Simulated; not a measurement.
Reactions of CH7SSbSi (`C[SiH2][S][SbH2]`).

Calculated with an electronic-structure code (gas phase, PBE0-D4/def2-TZVP geometries, no zero-point term in ΔE). CBS: MP2 limit from def2 TZ/QZ plus the TZ coupled-cluster correction, frozen cores. This one scheme is used for every species. DFT in def2-TZVPP. Elements past krypton have def2 core potentials. For Sb outer-core shells are correlated without core-valence functions, which leaves a few kJ/mol of doubt a bond. Scalar relativity is left out up to krypton. Each species was taken in one conformer, which may not be the lowest.

```json
{"reaction": "`C[SiH2][S][SbH2]` + `BC` → `B[SiH2]C` + `C[S][SbH2]`", "r2SCAN-D4 (kcal/mol)": "37.5", "PBE-D4 (kcal/mol)": "35.4", "PBE0-D4 (kcal/mol)": "36.6", "CCSD/CBS(def2) (kcal/mol)": "37.1", "CCSD(T)/CBS(def2) (kcal/mol)": "37.3"}
{"reaction": "`C[SiH2][S][SbH2]` + CH₄ → `C[SiH2]C` + `[SH][SbH2]`", "r2SCAN-D4 (kcal/mol)": "17.8", "PBE-D4 (kcal/mol)": "17.8", "PBE0-D4 (kcal/mol)": "17.9", "CCSD/CBS(def2) (kcal/mol)": "17.5", "CCSD(T)/CBS(def2) (kcal/mol)": "18.1"}
{"reaction": "`C[SiH2][S][SbH2]` → `[SiH3][CH](S)[SbH2]`", "r2SCAN-D4 (kcal/mol)": "47.8", "PBE-D4 (kcal/mol)": "46.0", "PBE0-D4 (kcal/mol)": "47.0", "CCSD/CBS(def2) (kcal/mol)": "45.7", "CCSD(T)/CBS(def2) (kcal/mol)": "45.0"}
{"reaction": "`C[SiH2][S][SbH2]` + `[CH3][Zn][NH2]` → `C[SiH2][Zn][NH2]` + `C[S][SbH2]`", "r2SCAN-D4 (kcal/mol)": "20.9", "PBE-D4 (kcal/mol)": "18.8", "PBE0-D4 (kcal/mol)": "19.7", "CCSD/CBS(def2) (kcal/mol)": "21.7", "CCSD(T)/CBS(def2) (kcal/mol)": "22.0"}
{"reaction": "`C[SiH2][S][SbH2]` → `[CH3][Sb]([SiH3])[SH]`", "r2SCAN-D4 (kcal/mol)": "12.5", "PBE-D4 (kcal/mol)": "10.4", "PBE0-D4 (kcal/mol)": "11.6", "CCSD/CBS(def2) (kcal/mol)": "11.1", "CCSD(T)/CBS(def2) (kcal/mol)": "10.6"}
```

Largest T1 diagnostic: 0.014, for `[CH3][Zn][NH2]`.

Wall times of runs on species here (5 to 11 atoms): PBE-D4/def2-TZVPP single point (11 runs), 0.3 to 5.5 s each; PBE0-D4/def2-TZVPP single point (11 runs), 0.25 to 7.5 s each; r2SCAN-D4/def2-TZVPP single point (11 runs), 0.6 to 9.5 s each; PBE0-D4/def2-TZVP relaxation (11 runs), 0.85 s to 2.9 min each; CCSD(T)/def2-TZVPP single point (9 runs), 0.55 s to 5 min each; PBE0-D4/def2-TZVP vibrational analysis (9 runs), 1.7 s to 4.9 min each. They ran on 2 to 4 threads of various Arm Neoverse and Intel Xeon processors (where recorded). Some hosts were shared with other jobs. The program was a development build.
